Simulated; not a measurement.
The numbers below are computed, except where a source is named.
Species: the dubnium ion Db2+. Configuration: [Rn] 5f14 6d2 7s1 (the NIST ground configuration).

Level of theory: scalar-relativistic Kohn-Sham, PBEsol, spin-polarised, spherical densities, point nucleus; open shells are filled with parallel spins first (spin-orbit coupling, left out, can overturn this in heavy ions) (a radial shooting solver on a logarithmic mesh with Libxc functionals).

Energy parts (hartree):
part                        energy
total                  -39509.8066
kinetic                 50208.8260
electron-nucleus      -103411.4149
Hartree                 14287.7509
exchange-correlation     -594.9686

Orbitals (lengths in bohr, moments of r in powers of bohr; <r^-3> diverges for s and p1/2):
| orbital | occ. | eigenvalue (hartree) | <r^-3> | <r^2> | <r^4> |
|---|---|---|---|---|---|
| 1s up | 1 | -5966.013 | - | 0.0001741 | 9.188e-08 |
| 1s down | 1 | -5966.013 | - | 0.0001741 | 9.188e-08 |
| 2s up | 1 | -1177.991 | - | 0.002558 | 0.00001170 |
| 2s down | 1 | -1177.989 | - | 0.002558 | 0.00001170 |
| 2p up | 3 | -919.2175 | 85510 | 0.002516 | 0.00001276 |
| 2p down | 3 | -919.2159 | 85510 | 0.002516 | 0.00001276 |
| 3s up | 1 | -309.9854 | - | 0.01652 | 0.0004138 |
| 3s down | 1 | -309.9848 | - | 0.01652 | 0.0004138 |
| 3p up | 3 | -240.3193 | 21890 | 0.01901 | 0.0005660 |
| 3p down | 3 | -240.3187 | 21890 | 0.01901 | 0.0005660 |
| 3d up | 5 | -192.9236 | 2101 | 0.01607 | 0.0004480 |
| 3d down | 5 | -192.9225 | 2101 | 0.01607 | 0.0004480 |
| 4s up | 1 | -85.46065 | - | 0.07436 | 0.007878 |
| 4s down | 1 | -85.45921 | - | 0.07436 | 0.007878 |
| 4p up | 3 | -62.89503 | 6161 | 0.09131 | 0.01206 |
| 4p down | 3 | -62.89360 | 6161 | 0.09131 | 0.01206 |
| 4d up | 5 | -44.83584 | 552.3 | 0.09848 | 0.01471 |
| 4d down | 5 | -44.83418 | 552.3 | 0.09848 | 0.01471 |
| 4f up | 7 | -27.17036 | 128.8 | 0.09109 | 0.01415 |
| 4f down | 7 | -27.16886 | 128.8 | 0.09109 | 0.01414 |
| 5s up | 1 | -20.99022 | - | 0.2956 | 0.1215 |
| 5s down | 1 | -20.98717 | - | 0.2956 | 0.1215 |
| 5p up | 3 | -13.64452 | 1664 | 0.3900 | 0.2153 |
| 5p down | 3 | -13.64184 | 1664 | 0.3900 | 0.2153 |
| 5d up | 5 | -7.29767 | 127.4 | 0.5168 | 0.3980 |
| 5d down | 5 | -7.29469 | 127.5 | 0.5164 | 0.3971 |
| 6s up | 1 | -3.75584 | - | 1.371 | 2.686 |
| 6s down | 1 | -3.73772 | - | 1.359 | 2.631 |
| 6p up | 3 | -2.01196 | 266.5 | 2.234 | 7.433 |
| 6p down | 3 | -1.97147 | 274.0 | 2.186 | 7.090 |
| 5f up | 7 | -1.50852 | 17.97 | 0.9687 | 1.803 |
| 5f down | 7 | -1.49793 | 18.14 | 0.9514 | 1.709 |
| 7s up | 1 | -0.79507 | - | 8.213 | 96.87 |
| 6d up | 2 | -0.71699 | 9.616 | 5.339 | 46.95 |
| 7s down | 0 | -0.70870 | - | 8.342 | 100.9 |
| 6d down | 0 | -0.64061 | 10.21 | 5.239 | 45.96 |
| 7p up | 0 | -0.48552 | 36.46 | 14.58 | 307.8 |

The highest occupied level is 6d up at -19.510 eV. Spin moment in Bohr magnetons: 3. For comparison, the ionisation energy in NIST's Atomic Spectra Database is 23 eV (theoretical). In exact Kohn-Sham theory the highest level is minus the ionisation energy, but local and semilocal functionals leave it too shallow, through self-interaction and a potential that decays too fast; potentials with the right tail come closer. The density falls to 0.001 e/bohr^3 at r = 4.07 bohr. Summed over all electrons, <r^2> = 59.70 bohr^2, which gives a Langevin (diamagnetic) susceptibility term of -47.3 x 10^-6 cm^3/mol.

The calculation behind this took 0.39 s of wall time on one thread of AMD EPYC 7R43. The host was shared, so the time is rough.
